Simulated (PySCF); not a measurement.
Orbital gap (eV) of eight compounds of closed-shell metals: PBE beside B3LYP, computed with PySCF for isolated molecules in the bases named; differences from unrounded values. The eight are the first of their class met in an unordered collection, after screening for sound electronic states; none was chosen by its value. Each molecule has one DFT geometry for both levels.

| molecule | basis | B3LYP | PBE | difference |
|---|---|---|---|---|
| Al(H)(Me)2(NH3) (C2H10AlN), SMILES N.[CH3][AlH][CH3] (of its parts, which are bonded in the computed structure), neutral, multiplicity 1 | def2-TZVP | 6.18 | 4.67 | -1.50 |
| GaHBr₂, SMILES [Br][GaH][Br] | def2-TZVPD | 6.12 | 4.62 | -1.50 |
| Al(Cl)(OH)2(NH3) (AlClH₅NO₂), SMILES N.[OH][Al]([OH])[Cl] (of its parts, which are bonded in the computed structure), neutral, multiplicity 1 | def2-TZVP | 7.14 | 5.32 | -1.82 |
| Al(Cl)2(Me)(OH2) (CH5AlCl2O), SMILES O.[Cl][Al]([Cl])[CH3] (of its parts, which are bonded in the computed structure), neutral, multiplicity 1 | def2-TZVP | 7.19 | 5.62 | -1.57 |
| Ga(H)2(Me)(NH3) (CH₈GaN), SMILES N.[CH3][GaH2] (of its parts, which are bonded in the computed structure), neutral, multiplicity 1 | def2-TZVPD | 6.02 | 4.62 | -1.40 |
| Al(CF3)(OH)2 (CH2AlF3O2), SMILES [C](F)(F)(F)[Al]([OH])[OH] | def2-TZVP | 7.83 | 5.97 | -1.86 |
| Ga(F)(Cl)(Et) (C2H5ClFGa), SMILES [CH2]([Ga]([Cl])[F])C | def2-TZVP | 7.12 | 5.54 | -1.58 |
| C₃H₉Ga, SMILES [CH2]([GaH2])CC | def2-TZVP | 5.66 | 4.16 | -1.51 |

PBE lies below B3LYP in 8 and above it in 0 of the eight; the mean signed difference is -1.59 and the largest -1.86 eV.
